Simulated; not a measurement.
Program: an electronic-structure code.

input.yaml

```yaml
crystal:
  periodic: [false, false, false]
  atoms:
    - { symbol: C, position_ang: [-0.789831, 1.216901, 0.101519] }
    - { symbol: Si, position_ang: [0.129717, -0.183883, -0.772621] }
    - { symbol: As, position_ang: [2.092674, -0.928354, 0.375525] }
    - { symbol: Se, position_ang: [-1.231897, -2.013578, -1.149019] }
    - { symbol: H, position_ang: [-0.131716, 2.104548, 0.201833] }
    - { symbol: H, position_ang: [-1.693064, 1.502424, -0.474703] }
    - { symbol: H, position_ang: [-1.104913, 0.902455, 1.116688] }
    - { symbol: H, position_ang: [0.527114, 0.229192, -2.165392] }
    - { symbol: H, position_ang: [1.259092, -1.152846, 1.655088] }
    - { symbol: H, position_ang: [2.44346, 0.508447, 0.825549] }
    - { symbol: H, position_ang: [-1.435135, -2.242306, 0.306234] }
basis:
  gaussian: { orbitals: def2-SVP }
hamiltonian:
  xc: pbe
  dispersion: d4
neb:
  order_check: false
  images: 7
  f_tol: 0.03
  max_iterations: 8
  spring: { min: 2.0, max: 10.0 }
  final_atoms:
    - { symbol: H, position_ang: [-2.20849294, -1.7285459, -1.18210875] }
    - { symbol: H, position_ang: [2.60315989, 0.62874143, 0.51363704] }
    - { symbol: H, position_ang: [1.5723614, -0.76548829, 1.87263246] }
    - { symbol: H, position_ang: [0.45507277, 0.00163562, -2.01558422] }
    - { symbol: H, position_ang: [-0.991401, 0.88469188, 1.28794551] }
    - { symbol: H, position_ang: [-1.74470319, 1.28259351, -0.29628413] }
    - { symbol: H, position_ang: [-0.17631321, 2.03478452, 0.16431328] }
    - { symbol: Se, position_ang: [-1.0468551, -2.30282515, -0.45267075] }
    - { symbol: As, position_ang: [2.23016708, -0.8685758, 0.48155781] }
    - { symbol: Si, position_ang: [0.15276931, -0.32962594, -0.57579687] }
    - { symbol: C, position_ang: [-0.78026401, 1.10561411, 0.22305961] }
  initial_path: idpp
```

Command:

```bash
$ dft run input.yaml --threads 2 --pin off --max-ram 3072MiB --backend cpu --events-out ev --progress --plain --runs-dir out
```

Problem. What happens when this is run?

Solution. The program refused the input.

```
Error: 8 input errors — fix all and re-run
  1. invalid value for `neb.final_atoms`: atom 0 is H but atom 0 of crystal.atoms is C — the final endpoint must list the same atoms in the same order
  2. invalid value for `neb.final_atoms`: atom 1 is H but atom 1 of crystal.atoms is Si — the final endpoint must list the same atoms in the same order
  3. invalid value for `neb.final_atoms`: atom 2 is H but atom 2 of crystal.atoms is As — the final endpoint must list the same atoms in the same order
  4. invalid value for `neb.final_atoms`: atom 3 is H but atom 3 of crystal.atoms is Se — the final endpoint must list the same atoms in the same order
  5. invalid value for `neb.final_atoms`: atom 7 is Se but atom 7 of crystal.atoms is H — the final endpoint must list the same atoms in the same order
  6. invalid value for `neb.final_atoms`: atom 8 is As but atom 8 of crystal.atoms is H — the final endpoint must list the same atoms in the same order
  7. invalid value for `neb.final_atoms`: atom 9 is Si but atom 9 of crystal.atoms is H — the final endpoint must list the same atoms in the same order
  8. invalid value for `neb.final_atoms`: atom 10 is C but atom 10 of crystal.atoms is H — the final endpoint must list the same atoms in the same order
```

The PBE-D4/def2-SVP path search behind this (11 atoms in its input) lasted 0.03 s of wall time on 2 threads of Arm Neoverse V1. The host was shared with other jobs. The program was a development build.
